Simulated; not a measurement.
The numbers below are computed, except where a source is named.
All-electron atom: Es97+ in [He]. Code: a radial shooting solver on a logarithmic mesh with Libxc functionals. Model: scalar-relativistic Kohn-Sham, BLYP, spin-polarised, spherical densities, finite nucleus; Fermi nuclear charge, rms radius 5.85 fm (estimated from 0.836 A^(1/3) + 0.57 fm).

Normalised radial functions P(r) = r R(r), r in bohr:

r	1s
0.000547	2.5309
0.0006788	2.9093
0.0008493	3.3482
0.001054	3.8169
0.001308	4.3283
0.001637	4.8984
0.002031	5.4757
0.002521	6.0630
0.003154	6.6555
0.003914	7.1742
0.004858	7.5945
0.006078	7.8675
0.007543	7.9116
0.009362	7.6844
0.01171	7.1230
0.01454	6.2679
0.01804	5.1588
0.02257	3.8609
0.02801	2.6274
0.03477	1.5720
0.04349	0.7791

1s: eigenvalue -154337 eV, 0 radial nodes, <r> = 0.0121 bohr, 90 % of the charge inside 0.0227 bohr.

The calculation behind this took 0.04 s on one thread (processor not recorded).
